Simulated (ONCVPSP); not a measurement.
LDA (Perdew-Wang 92) ONCV dataset for molybdenum, fully relativistic all-electron reference.

```
Element                 : molybdenum (Mo)
Generator               : ONCVPSP 4.0.1
Type                    : optimised norm-conserving Vanderbilt (ONCV)
Functional              : LDA (Perdew-Wang 92)
Relativity              : fully relativistic
Frozen core             : [Kr]
Valence charge          : 6
Reference configuration : 4d4.5 (charge +1.5)
Partial waves           : s scattering state at 0.07 Ha: rc 2.55 bohr, ncon 4, nbas 8, qcut 2 1/bohr, 2 projectors, debl 1.7 Ha; p scattering state at 0.17 Ha: rc 2.30 bohr, ncon 4, nbas 8, qcut 3.4 1/bohr, 1 projector; 4d: rc 2.60 bohr, ncon 3, nbas 7, qcut 6.7 1/bohr, 1 projector; f scattering state at 0.34 Ha: rc 2.50 bohr, ncon 4, nbas 8, qcut 5 1/bohr, 2 projectors, debl 3.3 Ha
Local potential         : polynomial inside 2.00 bohr (lpopt 5, dvloc0 6 Ha)
Core correction         : Teter function, fcfact 4.25, rcfact 1.75
```

Open shells are filled in proportion to 2j + 1.

In the s channel the program set the typed energies aside and used 0.050, 1.750 Ha. In the p channel the program set the typed energies aside and used 0.050 Ha (j = l + 1/2; the other j can differ).

All-electron outer shells of the reference configuration (LDA (PZ), scalar-relativistic, ld1.x):

| shell | level (eV) | outermost node (bohr) | outermost maximum (bohr) |
| --- | --- | --- | --- |
| 4d | -15.62 | 0.53 | 1.37 |

Calculated quality:

| Quantity | Value |
| --- | --- |
| Cutoffs needed | 14 Ha and 16 Ha (the cutoffs (Ha) at which the residual kinetic energy of the hardest occupied pseudo-wave falls to 1 and 0.1 mHa per electron) The cutoffs count occupied waves only; projector 2 of the f channel, the hardest unoccupied one, needs 54 Ha at the loose tolerance. |
| Ghost test | no bound ghost flagged; GHOST(+) flagged for p1/2 at 227.0 eV |
| Largest excitation error | -192 meV (all-electron minus pseudo) for 4d5 5s1, out of 4 test configurations |
| rms error of d²Exc/dni dnj | 22.60 mHa without and 4.76 mHa with the model core |

Generation and tests took about 5.7 s on one core of a shared server CPU.
